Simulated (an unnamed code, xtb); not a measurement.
C2H4BF3O: which of two isomers lies lower

Structure X is `O[C@H](F)CB(F)F`, a singlet and structure Y is `CC(F)(F)OBF`, a singlet. Both are isolated molecules in the gas phase, relaxed with PBE0-D4/def2-SVP; the shapes shown needn't be the lowest conformers.

X (Å):

```yaml
atoms:
  - { symbol: C, position_ang: [-1.6546, -2.1850, 1.5367] }
  - { symbol: C, position_ang: [-0.8778, -1.4900, 2.6248] }
  - { symbol: B, position_ang: [0.4757, -0.8843, 2.1273] }
  - { symbol: F, position_ang: [-0.8377, -3.1552, 0.9767] }
  - { symbol: F, position_ang: [0.5989, -0.3789, 0.9125] }
  - { symbol: F, position_ang: [1.5352, -0.8068, 2.9088] }
  - { symbol: O, position_ang: [-2.7705, -2.7685, 2.0725] }
  - { symbol: H, position_ang: [-3.2958, -3.1455, 1.3576] }
  - { symbol: H, position_ang: [-1.9019, -1.4957, 0.7059] }
  - { symbol: H, position_ang: [-1.4917, -0.6712, 3.0395] }
  - { symbol: H, position_ang: [-0.7119, -2.2015, 3.4483] }
```

Y (Å):

```yaml
atoms:
  - { symbol: C, position_ang: [-0.4226, 3.4217, -1.3170] }
  - { symbol: C, position_ang: [-0.2616, 2.6031, -0.0713] }
  - { symbol: B, position_ang: [-1.4262, 0.9344, 1.1835] }
  - { symbol: F, position_ang: [0.8648, 1.8586, -0.1321] }
  - { symbol: F, position_ang: [-0.1257, 3.4024, 1.0101] }
  - { symbol: F, position_ang: [-2.5130, 0.1933, 1.2424] }
  - { symbol: O, position_ang: [-1.3395, 1.7737, 0.1148] }
  - { symbol: H, position_ang: [0.4514, 4.0736, -1.4386] }
  - { symbol: H, position_ang: [-1.3306, 4.0322, -1.2377] }
  - { symbol: H, position_ang: [-0.5093, 2.7545, -2.1836] }
  - { symbol: H, position_ang: [-0.5837, 0.8509, 2.0360] }
```

Which of the two would you expect CCSD(T)/def2-SVP + ΔMP2/def2-TZVPP electronic energies to favour?

Structure X; the calculation gives E(Y) − E(X) = +0.507 eV.

Level by level:

| level | geometry | E(Y) − E(X) (eV) | departure from the last row (eV) | job, with rough time for the two |
| --- | --- | --- | --- | --- |
| GFN2-xTB | GFN2-xTB | −0.516 | −1.022 | optimisation |
| HF/STO-3G | GFN2-xTB | −0.279 | −0.786 | single point, 0.36 s |
| r2SCAN-D4/def2-SVP | GFN2-xTB | +0.316 | −0.191 | single point, 4.4 s |
| PBE0-D4/def2-SVP | PBE0-D4/def2-SVP | +0.374 | −0.133 | optimisation, 45 s |
| HF/def2-SVP | PBE0-D4/def2-SVP | +0.282 | −0.224 | part of the CCSD(T) run |
| MP2/def2-SVP | PBE0-D4/def2-SVP | +0.400 | −0.106 | part of the CCSD(T) run |
| CCSD(T)/def2-SVP | PBE0-D4/def2-SVP | +0.347 | −0.159 | single point |
| CCSD(T)/def2-SVP + ΔMP2/def2-TZVPP | PBE0-D4/def2-SVP | +0.507 |  | single point, 74 s |

As drawn, Y has 1 C–F, 1 B–O, 1 B–H in place of 1 C–B, 1 B–F, 1 O–H.

GFN2-xTB, HF/STO-3G put the two in the other order. The largest departure from CCSD(T)/def2-SVP + ΔMP2/def2-TZVPP is that of GFN2-xTB, 1.022 eV. The last row adds to CCSD(T) the change of the MP2 difference between the two basis sets, here +0.159 eV, a large step that makes the value less sure.

With thermal terms from frequencies at re-optimised GFN2-xTB minima (ideal gas, soft modes damped towards free rotors, one conformer each, 298.15 K, 1 atm): the zero-point term adds −0.043 eV; ΔH is +0.462 and ΔG +0.475 eV.

The correlated steps freeze 7 core orbitals. Mirror images aren't counted in ΔG. Codes used: unnamed code, xtb 6.7.1; the last row on 2 threads of Arm Neoverse V2 on a shared host.
